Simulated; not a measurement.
Results of a calculation; reference values are marked as such.
Ionisation of Hs, [Rn] 5f14 6d6 7s2, to Hs+, [Rn] 5f14 6d5 7s2, under several functionals. Dirac Kohn-Sham, spin-unpolarised, spherical densities, finite nucleus; open shells fill j = l - 1/2 first; a radial shooting solver on a logarithmic mesh with Libxc functionals.

[
 {"functional": "LDA (Slater exchange, Perdew-Wang correlation)", "E(Hs) (hartree)": "-42840.8134", "Exc (hartree)": "-632.0900", "IE (eV)": "8.642", "-e(HOMO) (eV)": "4.378", "<r> HOMO (bohr)": "2.204", "IE error (eV)": "+1.042"},
 {"functional": "BLYP", "E(Hs) (hartree)": "-42863.0103", "Exc (hartree)": "-654.4605", "IE (eV)": "8.260", "-e(HOMO) (eV)": "4.027", "<r> HOMO (bohr)": "2.220", "IE error (eV)": "+0.660"},
 {"functional": "PBE", "E(Hs) (hartree)": "-42861.3456", "Exc (hartree)": "-652.7952", "IE (eV)": "8.399", "-e(HOMO) (eV)": "4.160", "<r> HOMO (bohr)": "2.210", "IE error (eV)": "+0.799"},
 {"functional": "revPBE", "E(Hs) (hartree)": "-42862.1588", "Exc (hartree)": "-653.6170", "IE (eV)": "8.337", "-e(HOMO) (eV)": "4.099", "<r> HOMO (bohr)": "2.210", "IE error (eV)": "+0.737"},
 {"functional": "XLYP", "E(Hs) (hartree)": "-42864.8832", "Exc (hartree)": "-656.3491", "IE (eV)": "8.281", "-e(HOMO) (eV)": "4.052", "<r> HOMO (bohr)": "2.223", "IE error (eV)": "+0.681"},
 {"functional": "HCTH/407", "E(Hs) (hartree)": "-42880.5337", "Exc (hartree)": "-672.5121", "IE (eV)": "8.593", "-e(HOMO) (eV)": "4.321", "<r> HOMO (bohr)": "2.193", "IE error (eV)": "+0.993"},
 {"functional": "B86b exchange with PBE correlation", "E(Hs) (hartree)": "-42863.7620", "Exc (hartree)": "-655.2336", "IE (eV)": "8.416", "-e(HOMO) (eV)": "4.175", "<r> HOMO (bohr)": "2.210", "IE error (eV)": "+0.816"}
]

NIST Atomic Spectra Database: 7.6 eV (semi-empirical). Closest: BLYP. The Delta-SCF values span 0.38 eV, the total energies 39.72 hartree. The highest occupied level is 6d5/2. Spin polarisation and multiplet splitting are left out, so open shells lie too high by an amount that depends on their filling.

Beside tabulated values, note that spin-unpolarised runs miss the spin-polarisation part of the exchange energy of open shells.

Cost: 14 timed runs behind this needed 0.21 to 0.24 s of wall time each (median 0.23 s), on one thread (processor not recorded).
